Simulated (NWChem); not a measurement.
System: CH₄BClF₂O; SMILES of its parts CO.ClB(F)F

The following NWChem deck was run.

```
start job
memory heap 200 mb stack 900 mb global 1100 mb
geometry units angstroms noautosym nocenter noautoz
  B      0.487963    -0.316515     0.064923
  F      0.746053    -0.018051     1.360958
  F      1.573089    -0.629649    -0.677202
  Cl    -0.989354    -1.338819    -0.192732
  C     -0.855106     1.987069     0.080725
  O      0.085886     1.155790    -0.604925
  H     -0.459102     2.301862     1.055704
  H     -1.748228     1.367676     0.222583
  H     -1.094726     2.850515    -0.552894
  H      0.914844     1.617342    -0.801049
end
basis spherical
  * library def2-svp
end
dft
  xc hfexch
  iterations 150
end
property
  efieldgrad
end
task dft property
```

The geometry was optimised at PBE0/def2-SVP.

Vzz is the largest principal value of the second derivative of the potential at the nucleus (NWChem prints the opposite sign); η is the asymmetry. Non-relativistic.

Atoms are numbered as in the input.

Q: Give the results of this calculation. (Hartree-Fock/def2-SVP.) Quantities: Vzz B1 (a.u.); η B1; Vzz Cl4 (a.u.); η Cl4; Vzz O6 (a.u.); η O6.

A: 
| Property | Value |
|---|---|
| Vzz B1 (a.u.) | 0.184 |
| η B1 | 0.07 |
| Vzz Cl4 (a.u.) | 2.049 |
| η Cl4 | 0.13 |
| Vzz O6 (a.u.) | -1.812 |
| η O6 | 0.62 |
